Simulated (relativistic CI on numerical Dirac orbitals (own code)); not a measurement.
# Judd-Ofelt analysis for No⁶⁺

Computed by Dirac-Coulomb-Breit CI, orbitals from a KLI potential per configuration, model QED (radiative potential, 1s self-energy scaled to tabulated hydrogen-like ionisation energies), valence Slater integrals scaled by 0.75 (own radial code, finite nucleus).

Configuration 5f10 alone, in intermediate coupling. Take Ω₂ = 5.12, Ω₄ = 5.36, Ω₆ = 1.8 (10⁻²⁰ cm²) and refractive index n = 1.57 as given. A_ED = 64π⁴e²ν³ n(n² + 2)²/[27h(2J + 1)] Σ Ω_λ |U^λ|², in Gaussian units with ν in cm⁻¹, and A_MD is n³ times the free-ion magnetic-dipole rate; a dash marks a rate that is forbidden or under 2 % of the level's free-ion decay.

Emitting level 3F_4 at 21343 cm⁻¹ (radiative decay alone: multiphonon quenching in a host is left out, and the level can lie too high or too low):

```tsv
To	ν (cm⁻¹)	U² squared	U⁴ squared	U⁶ squared	Free-ion A(M1) (s⁻¹)
5I_8	21343	0.0000	0.6332	0.4107	-
3G_5	9140	0.8079	0.0050	0.4589	0.0881
3D_2	6875	0.1593	0.6196	0.0978	-
5I_7	4223	0.0000	0.0596	0.0078	-
3H_6	4110	0.1445	0.0290	0.1158	-
```

**Question.** Give the rates, branching ratios and the radiative lifetime.

**Answer.** The rates are:

```tsv
To	λ (nm)	A_ED (s⁻¹)	A_MD (s⁻¹)	β (%)
5I_8	469	11200	0	88.3
3G_5	1094	1070	0.341	8.4
3D_2	1455	392	0	3.1
5I_7	2368	7.03	0	0.1
3H_6	2433	21.4	0	0.2
```

τ_rad = 7.86e-05 s. Computed level positions enter as ν³, so measured ones would change the rates. For the strongest line (469 nm) and an assumed effective width Δλ = 6.6 nm (300 cm⁻¹), the Füchtbauer-Ladenburg formula σ = λ⁴A/(8πcn²Δλ) gives a peak emission cross-section of 4.4 × 10⁻²⁰ cm². The line to 3G_5 has a large U² element and is therefore hypersensitive to the surroundings through Ω₂.

The calculation behind this took 0.33 s on one thread (processor not recorded).
